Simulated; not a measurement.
Harmonic frequencies (cm⁻¹) at PBE0-D4/def2-TZVP from the program: 43, 114, 150, 189, 200, 473, 516, 532, 610, 729, 792, 865, 923, 938, 949, 952, 994, 1052, 1067, 1083, 1188, 1270, 1415, 1535, 1955, 2210, 2216, 2219, 2586, 3029, 3057, 3099, 3117.

Each molecule was computed in one conformer, which needn't be the lowest.

**Question.** Which molecule is it?
A. `C=C([SiH3])BN`
B. `C=NBC[SiH3]`
C. `BN([SiH3])C=C`
D. `BN[SiH2]C=C`

**Answer.** B.

Wall times of runs on species here: PBE0-D4/def2-TZVP vibrational analysis (4 runs), 81 s to 5 min each. They ran on 2 to 4 threads of AMD EPYC 7R13 or Arm Neoverse V1 (where recorded), plus one NVIDIA H100 GPU for one of the runs. Some shared hosts and GPUs; development build.
